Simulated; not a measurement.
Reaction (hydrogenolysis of a Ge–C bond): `[CH3][Ge]([OH])([F])[F]` + H₂ → `[OH][GeH]([F])[F]` + CH₄

Program: an electronic-structure code. Geometries: PBE0-D4/def2-TZVP. ΔE: electronic, gas phase. CCSD(T)/CBS adds triple-zeta CCSD(T) − MP2 to the extrapolated MP2 energy (def2 sets, frozen cores). This one scheme is used for every species. For Ge outer-core shells are correlated without core-valence functions, which leaves a few kJ/mol of doubt a bond. Scalar relativity is left out up to krypton. Each species was taken in one conformer, which may not be the lowest.

```csv
species,CCSD(T)/def2-SVP energy (Eh)
`[CH3][Ge]([OH])([F])[F]`,-2389.87673
H₂,-1.16345
`[OH][GeH]([F])[F]`,-2350.69371
CH₄,-40.35705
```

Question: Work out ΔE.

Answer: ΔE = (-2350.69371) + (-40.35705) − (-2389.87673) − (-1.16345) = -0.01058 Eh = -27.8 kJ/mol. CCSD(T)/CBS gives -11.8 kJ/mol.

Largest T1 diagnostic among the species: 0.012.

The D4 term adds +7.7 kJ/mol with B3LYP and +4.2 kJ/mol with PBE0; it sums over pairs of atoms, weighted by their polarisabilities, and B3LYP, whose exchange is more repulsive, gets the larger term. At CCSD(T), def2-SVP lies −16.0 kJ/mol from the extrapolated value and def2-TZVPP −2.6 kJ/mol.

B3LYP here is the variant with VWN-RPA as its local correlation; programs differ in this.

Wall-clock times of runs on species here (2 to 9 atoms): CCSD(T)/def2-TZVPP single point (4 runs), 0.1 s to 2.4 min each on 2 to 4 threads, plus one NVIDIA H100 GPU for one of the runs; PBE0-D4/def2-TZVP vibrational analysis (4 runs), 0.15 s to 1.7 min each on 2 to 4 threads. The processor was AMD EPYC 7R13 (where recorded). Some hosts and some GPUs were shared, so the times are rough. The program was a development build.
